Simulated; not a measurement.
Born–Oppenheimer molecular dynamics of C$_{2}$H$_{9}$NSi$_{2}$ (14 atoms, charge 0, multiplicity 1). It starts from a relaxed structure.

The calculation used UHF/STO-3G.

- ensemble: NVE (velocity Verlet)
- time step: 1 fs
- steps asked: 500
- starting velocities drawn for: 1500 K
- seed: 123538

Frames 20 fs apart, positions in Å, forces in eV/Å.

Velocities at 20.0 fs (Å/ps):

```
N -1.61 3.64 -0.63
C -6.08 -11.16 4.45
Si 5.06 5.97 6.12
C -13.11 -4.58 0.56
Si 2.47 -2.48 -8.78
H -21.59 -18.37 12.55
H 1.14 34.67 11.55
H 22.18 -5.55 6.46
H 27.73 -5.55 -16.29
H -4.96 10.99 29.33
H 14.05 16.22 -7.25
H 16.68 20.26 21.84
H 8.43 -5.64 -7.00
H -22.69 -7.35 -27.96
```

```xyz
14
Properties=species:S:1:pos:R:3:forces:R:3 time_fs=20.0 energy_less_start_eV=1.457 T=607
N -1.759 0.710 -0.195 -0.65 0.45 0.00
C -0.680 -0.222 -0.122 2.60 -1.65 -0.50
Si 0.416 -0.693 -1.592 3.40 -1.12 1.68
C -0.040 -0.653 1.202 -1.08 3.97 -1.39
Si 1.251 0.624 1.704 0.66 0.26 -0.16
H -1.771 1.107 -1.141 -0.26 0.36 -0.04
H -1.649 1.497 0.462 0.04 -0.01 0.03
H 0.127 -1.975 -2.152 -0.31 0.08 0.25
H 0.184 0.227 -2.647 0.54 0.35 -0.07
H 1.996 -0.908 -1.035 -4.57 1.08 -1.90
H 0.366 -1.572 1.017 1.41 -3.05 0.04
H -0.779 -0.711 1.941 -1.18 -0.43 1.51
H 0.648 1.893 1.821 -0.71 0.32 0.49
H 2.142 0.945 0.630 0.10 -0.61 0.04
14
Properties=species:S:1:pos:R:3:forces:R:3 time_fs=40.0 energy_less_start_eV=0.982 T=881
N -1.776 0.707 -0.134 -0.18 1.58 -0.80
C -0.776 -0.329 -0.153 2.88 -1.26 1.72
Si 0.503 -0.620 -1.490 0.88 -0.78 -0.22
C -0.157 -0.647 1.283 -0.77 2.24 -3.94
Si 1.263 0.581 1.543 0.39 0.67 1.05
H -1.960 1.022 -1.120 0.05 -0.27 0.88
H -1.328 1.539 0.317 -0.66 -0.24 -0.17
H 0.267 -1.895 -2.026 -0.40 -0.46 -0.59
H 0.455 0.361 -2.500 -0.11 0.31 -0.35
H 1.893 -0.748 -1.050 -1.30 0.30 -0.12
H 0.161 -1.658 1.244 0.27 -1.10 0.61
H -0.980 -0.481 1.928 -0.39 -0.27 1.59
H 0.726 1.849 1.977 -0.02 -0.45 -0.17
H 2.059 0.908 0.376 -0.66 -0.27 0.52
14
Properties=species:S:1:pos:R:3:forces:R:3 time_fs=60.0 energy_less_start_eV=1.654 T=478
N -1.737 0.653 -0.135 -1.06 0.16 0.01
C -0.695 -0.325 -0.132 2.00 -1.34 1.89
Si 0.512 -0.632 -1.525 -7.06 2.47 -3.25
C -0.198 -0.552 1.367 -1.70 -2.02 -3.58
Si 1.257 0.563 1.528 0.08 1.01 1.76
H -2.056 0.892 -1.066 -0.17 0.21 -0.89
H -1.453 1.528 0.307 0.18 0.43 0.27
H 0.091 -1.681 -2.397 0.00 0.21 0.01
H 0.658 0.634 -2.214 -0.44 -0.75 -0.19
H 1.676 -0.833 -1.141 6.92 -1.98 2.67
H 0.034 -1.651 1.470 -0.61 1.75 0.38
H -1.128 -0.254 1.862 1.14 -0.55 1.17
H 0.693 1.704 2.203 0.57 0.08 -0.26
H 1.675 0.956 0.232 0.13 0.32 0.02
14
Properties=species:S:1:pos:R:3:forces:R:3 time_fs=80.0 energy_less_start_eV=1.229 T=746
N -1.771 0.586 -0.236 -0.29 0.96 -1.52
C -0.640 -0.303 -0.083 2.12 -0.86 -0.32
Si 0.455 -0.652 -1.621 0.54 -1.87 1.02
C -0.168 -0.562 1.366 -1.47 -0.19 -0.58
Si 1.289 0.624 1.647 0.19 -1.07 1.23
H -1.722 0.876 -1.242 -0.76 0.09 0.85
H -1.636 1.481 0.278 0.09 -0.36 0.12
H -0.498 -1.229 -2.583 1.21 0.25 0.63
H 0.978 0.582 -2.258 -0.25 -1.37 0.87
H 1.558 -1.704 -1.132 -2.46 2.67 -1.57
H 0.144 -1.649 1.472 -0.83 1.95 0.19
H -1.101 -0.311 1.965 2.12 -0.91 -0.24
H 1.035 1.683 2.549 -0.41 0.26 0.23
H 1.606 1.218 0.427 0.21 0.45 -0.92
14
Properties=species:S:1:pos:R:3:forces:R:3 time_fs=100.0 energy_less_start_eV=0.849 T=981
N -1.774 0.504 -0.351 -1.37 1.10 0.14
C -0.590 -0.254 -0.156 0.96 -0.85 -0.07
Si 0.334 -0.721 -1.665 1.71 -3.74 0.12
C -0.040 -0.471 1.222 -0.55 -0.26 1.71
Si 1.345 0.671 1.829 -0.01 1.27 -0.60
H -1.700 1.043 -1.227 -0.29 0.22 0.29
H -1.981 1.168 0.424 0.26 -0.37 -0.49
H -0.462 -0.725 -2.820 -0.66 -0.18 -0.36
H 1.204 0.350 -1.867 1.17 0.32 -0.24
H 1.059 -2.148 -1.567 -1.60 3.65 -0.09
H 0.302 -1.508 1.322 -0.34 0.34 -0.01
H -0.845 -0.312 1.975 0.66 -0.53 -0.87
H 0.754 1.563 2.780 0.08 -0.24 0.24
H 1.749 1.613 0.798 -0.02 -0.73 0.21
14
Properties=species:S:1:pos:R:3:forces:R:3 time_fs=120.0 energy_less_start_eV=1.112 T=823
N -1.859 0.474 -0.401 1.87 -1.38 -0.10
C -0.511 -0.176 -0.237 -0.61 1.00 1.06
Si 0.281 -0.800 -1.789 -0.94 4.05 1.02
C 0.048 -0.431 1.203 0.84 0.73 0.02
Si 1.374 0.743 2.002 -0.59 0.20 -1.05
H -1.767 1.370 -0.901 0.22 0.18 -0.16
H -2.159 0.721 0.533 -0.69 0.47 1.06
H -0.527 -0.524 -2.863 -0.77 0.91 -1.34
H 1.593 -0.466 -2.012 1.50 1.05 -0.14
H 0.301 -2.069 -1.755 0.10 -6.35 0.46
H 0.529 -1.387 1.246 0.37 -0.81 -0.72
H -0.695 -0.560 1.975 -1.01 0.48 -0.29
H 0.770 1.487 3.083 0.13 -0.08 -0.46
H 1.907 1.678 1.013 -0.43 -0.45 0.64
14
Properties=species:S:1:pos:R:3:forces:R:3 time_fs=140.0 energy_less_start_eV=1.085 T=829
N -1.798 0.419 -0.335 0.57 -0.38 1.04
C -0.328 0.008 -0.267 -2.84 -0.14 -0.96
Si 0.202 -0.886 -1.875 2.09 0.86 0.29
C 0.135 -0.379 1.119 2.17 -0.74 1.85
Si 1.325 0.779 2.095 -0.59 -1.40 -0.75
H -1.955 1.430 -0.575 0.65 -0.79 0.32
H -2.243 0.269 0.616 0.72 0.54 -1.28
H -0.265 -0.032 -3.003 0.67 -1.27 1.18
H 1.714 -0.934 -1.771 -2.26 0.18 -0.60
H -0.195 -2.290 -2.016 -0.14 1.23 0.20
H 0.572 -1.369 1.177 0.83 -0.12 -1.14
H -0.611 -0.574 1.846 -2.14 0.69 0.15
H 0.580 1.435 3.111 -0.11 0.38 0.02
H 1.851 1.676 1.162 0.38 0.96 -0.32
14
Properties=species:S:1:pos:R:3:forces:R:3 time_fs=160.0 energy_less_start_eV=1.615 T=499
N -1.681 0.376 -0.273 0.99 0.41 -0.78
C -0.221 0.025 -0.272 -3.25 1.14 -3.28
Si 0.149 -0.881 -1.868 -1.86 -1.86 -0.42
C 0.241 -0.407 1.000 3.72 -2.13 5.13
Si 1.240 0.805 2.114 -0.55 -0.28 -0.51
H -1.771 1.379 -0.489 -0.11 0.22 -0.22
H -2.063 0.291 0.670 -0.04 -0.05 0.68
H 0.182 -0.011 -3.064 -0.19 -0.88 1.28
H 1.454 -1.591 -1.794 -1.60 0.59 -0.09
H -1.153 -1.844 -1.856 3.64 1.99 -0.65
H 0.797 -1.333 0.964 1.06 0.12 -0.85
H -0.457 -0.768 1.721 -2.03 0.55 -0.07
H 0.282 1.483 2.927 -0.02 0.01 0.14
H 1.867 1.838 1.374 0.24 0.16 -0.35
14
Properties=species:S:1:pos:R:3:forces:R:3 time_fs=180.0 energy_less_start_eV=0.910 T=940
N -1.631 0.477 -0.206 0.96 -0.36 1.66
C -0.216 -0.017 -0.249 -1.65 -1.02 -0.25
Si 0.086 -0.899 -1.884 -0.73 1.77 1.73
C 0.465 -0.570 1.021 0.31 0.91 1.31
Si 1.140 0.849 2.122 0.00 0.68 -1.57
H -1.718 1.294 -0.818 0.10 0.32 -0.44
H -1.889 0.844 0.740 0.40 -0.33 -0.52
H 0.631 -0.063 -2.784 0.80 2.12 -1.83
H 1.093 -1.740 -1.680 2.22 -2.72 0.62
H -0.971 -1.486 -2.531 -1.53 -0.86 -0.27
H 1.314 -1.188 0.786 0.45 0.19 -0.84
H -0.076 -1.248 1.668 -1.30 0.18 -0.37
H 0.090 1.647 2.714 0.18 -0.44 -0.18
H 1.776 1.731 1.136 -0.22 -0.46 0.97
14
Properties=species:S:1:pos:R:3:forces:R:3 time_fs=200.0 energy_less_start_eV=0.655 T=1094
N -1.471 0.595 -0.009 -0.13 0.65 -0.46
C -0.330 -0.291 -0.249 0.87 0.51 1.91
Si 0.103 -0.887 -1.902 1.29 -0.23 -0.29
C 0.587 -0.574 0.981 -0.17 -0.65 -0.04
Si 1.021 0.882 2.074 0.22 -0.08 0.45
H -1.847 1.054 -0.887 0.87 -0.72 1.17
H -1.176 1.358 0.638 -0.51 -0.42 -0.69
H 0.807 0.070 -2.702 0.38 -0.33 0.36
H 0.648 -2.206 -1.890 0.58 0.42 0.15
H -1.073 -1.047 -2.521 -2.65 -0.25 -1.59
H 1.535 -1.019 0.656 -0.58 0.10 -0.18
H 0.138 -1.334 1.653 0.06 0.55 -0.78
H -0.202 1.528 2.401 0.09 0.46 0.13
H 1.937 1.788 1.449 -0.32 0.00 -0.13
14
Properties=species:S:1:pos:R:3:forces:R:3 time_fs=220.0 energy_less_start_eV=1.543 T=550
N -1.280 0.658 0.156 -0.07 0.44 0.02
C -0.364 -0.409 -0.170 1.44 -1.00 -0.39
Si 0.068 -0.893 -1.974 0.52 -0.46 -0.38
C 0.663 -0.620 0.978 0.02 -1.09 -1.10
Si 0.920 0.925 2.060 0.24 -1.45 0.58
H -1.958 0.648 -0.587 -1.62 0.31 -0.91
H -0.762 1.531 -0.025 -0.09 0.53 0.17
H 1.286 0.025 -2.164 -2.00 -1.88 -0.43
H 0.442 -2.409 -1.974 -0.64 3.20 -0.27
H -1.066 -0.603 -3.019 2.44 -0.55 2.29
H 1.659 -0.904 0.514 -1.66 0.12 1.17
H 0.238 -1.492 1.539 1.19 0.96 -0.23
H -0.234 1.679 2.373 -0.35 0.06 0.02
H 1.784 1.740 1.331 0.58 0.80 -0.55
14
Properties=species:S:1:pos:R:3:forces:R:3 time_fs=240.0 energy_less_start_eV=1.093 T=818
N -1.190 0.715 0.107 -2.58 0.23 0.06
C -0.332 -0.425 -0.126 2.95 -0.10 -1.43
Si 0.074 -0.878 -1.953 -3.33 0.64 0.74
C 0.725 -0.644 1.006 -1.73 -1.31 -1.87
Si 0.879 0.913 2.035 0.31 0.84 0.66
H -2.168 0.328 -0.016 0.88 1.16 0.06
H -1.088 1.482 -0.597 -0.05 -0.83 0.15
H 1.352 -0.597 -2.422 0.92 0.83 -0.16
H -0.049 -2.274 -2.193 -0.36 -0.05 0.05
H -1.030 -0.104 -2.624 1.86 -1.22 0.25
H 1.663 -0.919 0.467 -0.81 -0.10 1.45
H 0.259 -1.522 1.525 1.71 0.94 0.12
H -0.349 1.444 2.574 0.30 -0.54 -0.07
H 1.413 1.988 1.233 -0.08 -0.50 -0.01
```

Of the whole run (500 fs, mean temperature of the second half 782 K): The conserved energy wandered by up to 7.3 meV per atom (net 4.8 meV per atom), which is poor conservation. The temperature averaged 0.52 of the 1500 K drawn at the start: a run that starts near a minimum puts about half its kinetic energy into the potential. A run of 0.5 ps of so small a system gives no equilibrium averages. Limits of this set-up: minimal basis.

The run took 11 min on 1 thread of Arm Neoverse V1, on a shared host, peak memory 0.12 GiB.
